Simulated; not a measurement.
Input:
A basis named .json is the Basis Set Exchange file of that set.

Input:
```yaml
crystal:
  periodic: [false, false, false]
  atoms:
    - {symbol: W, position_ang: [-0.06392434, -0.10995229, -0.08652031]}
    - {symbol: O, position_ang: [1.63317091, 0.01788959, -0.38614974]}
    - {symbol: O, position_ang: [-0.27318225, -0.43492179, 1.59777763]}
    - {symbol: O, position_ang: [-0.76868855, 1.43409090, -0.41131505]}
basis:
  gaussian:
    orbitals: def2-TZVPPD.json
    fitting: {mean_field: def2-universal-jkfit, correlation: def2-TZVPPD-RIFIT.json}
total_charge: 1
magnetization: {spin_polarized: true, initial_magnetization: 1}
correlation: {method: mp2, electrons: outside_noble_gas}
```

Q: Which total energy does the run end on?

A: -291.55537 Eh (RI-MP2/def2-TZVPPD). The basis has 179 functions.

This state (charge 1, doublet) is run at the relaxed geometry of the species with charge 0 and multiplicity 1.

The determinant is spin-contaminated: <S^2> is 1.91 against 0.75 for a pure state.
